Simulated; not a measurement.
Species: H5AlBSi, SMILES `[AlH2][B-][SiH3]` (charge -1, multiplicity 1).

Task: Give a relaxed geometry from PBE0-D3(BJ)/def2-TZVPD.

Result: Several could match; the one computed here: the end point of this relaxation (other conformers can exist; outside a Z-matrix the atoms follow the SMILES, hydrogens last).
Z-matrix (Å, degrees):
```
B
Si 1 1.9497
H 2 1.5062 1 104.23
H 2 1.5120 3 104.74 1 -126.96
H 2 1.5121 3 104.69 4 -106.11
Al 1 1.9830 3 143.13 2 -179.98
H 6 1.6192 1 123.01 3 0.01
H 6 1.6203 7 114.48 1 179.99
```
